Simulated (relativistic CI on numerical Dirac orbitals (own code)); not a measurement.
## Inner-shell lines of Cf86+

Method of calculation: Dirac-Coulomb-Breit CI, KLI orbitals optimised for each configuration, a model potential for QED, valence Slater integrals scaled by 0.9 (own radial code, finite nucleus).

CI space (outside the closed core 2s2 2p6): 1s2.3s2, 1s.3s2.3p, 1s.3s2.4p, 1s.3s.3p.4p, 1s2.3s.3p, 1s.3s.3p2. Levels of other configurations are missing.

The table holds the strongest lines. The upper levels have an inner-shell vacancy. Auger decay, open to those above the ionisation limit, is not computed, and radiative decays to configurations outside the model are missing too. Absolute energies can be off by a few tenths of a per cent, and at this charge the scaling can make term splittings too narrow, so close lines can change order. LS names give the leading component, which can be well under half, for lower levels too. Brackets number the levels in order of energy.

| E (eV) | Upper | Lower | A (s⁻¹) | gA (s⁻¹) |
| --- | --- | --- | --- | --- |
| 130081.3 | 1s.3s.3p2 5P_1 [8] | 1s2.3s.3p 3P°_1 [3] | 7.20e+15 | 2.16e+16 |
| 130111.4 | 1s.3s.3p2 5P_2 [12] | 1s2.3s.3p 3P°_2 [4] | 4.74e+15 | 2.37e+16 |
| 130112.4 | 1s.3s2.3p 3P°_1 [6] | 1s2.3s2 1S_0 [1] | 7.49e+15 | 2.25e+16 |
| 130114.4 | 1s.3s.3p2 3D_2 [15] | 1s2.3s.3p 1P°_1 [5] | 4.21e+15 | 2.10e+16 |
| 130121.5 | 1s.3s.3p2 3D_3 [13] | 1s2.3s.3p 3P°_2 [4] | 7.29e+15 | 5.10e+16 |
| 130132.1 | 1s.3s.3p2 1P_1 [17] | 1s2.3s.3p 1P°_1 [5] | 6.93e+15 | 2.08e+16 |
| 130140.3 | 1s.3s.3p2 3P_1 [14] | 1s2.3s.3p 3P°_2 [4] | 6.24e+15 | 1.87e+16 |
| 131615.8 | 1s.3s.3p2 3P_1 [14] | 1s2.3s.3p 3P°_0 [2] | 1.04e+16 | 3.13e+16 |
| 131617.8 | 1s.3s.3p2 3D_2 [15] | 1s2.3s.3p 3P°_1 [3] | 1.03e+16 | 5.15e+16 |
| 131635.5 | 1s.3s.3p2 1P_1 [17] | 1s2.3s.3p 3P°_1 [3] | 7.95e+15 | 2.39e+16 |
| 131639.8 | 1s.3s.3p2 5P_3 [20] | 1s2.3s.3p 3P°_2 [4] | 4.12e+15 | 2.88e+16 |
| 131659.3 | 1s.3s2.3p 1P°_1 [11] | 1s2.3s2 1S_0 [1] | 1.57e+16 | 4.72e+16 |
| 131673.7 | 1s.3s.3p2 1D_2 [18] | 1s2.3s.3p 3P°_1 [3] | 4.56e+15 | 2.28e+16 |
| 131673.8 | 1s.3s.3p2 1P_1 [23] | 1s2.3s.3p 1P°_1 [5] | 1.99e+16 | 5.96e+16 |
| 131683.2 | 1s.3s.3p2 3P_2 [21] | 1s2.3s.3p 3P°_2 [4] | 2.06e+16 | 1.03e+17 |
| 131697.0 | 1s.3s.3p2 3P_2 [24] | 1s2.3s.3p 1P°_1 [5] | 5.04e+15 | 2.52e+16 |
| 131701.9 | 1s.3s.3p2 3S_1 [22] | 1s2.3s.3p 3P°_2 [4] | 9.81e+15 | 2.94e+16 |
| 136612.2 | 1s.3s.3p.4p 3D_3 [44] | 1s2.3s.3p 3P°_2 [4] | 2.74e+15 | 1.92e+16 |
| 137234.6 | 1s.3s.3p.4p 5P_3 [54] | 1s2.3s.3p 3P°_2 [4] | 2.96e+15 | 2.07e+16 |
| 137242.0 | 1s.3s2.4p 1P°_1 [35] | 1s2.3s2 1S_0 [1] | 6.42e+15 | 1.93e+16 |

Cost: the calculation behind this took 0.51 s (wall time) on one thread (processor not recorded).
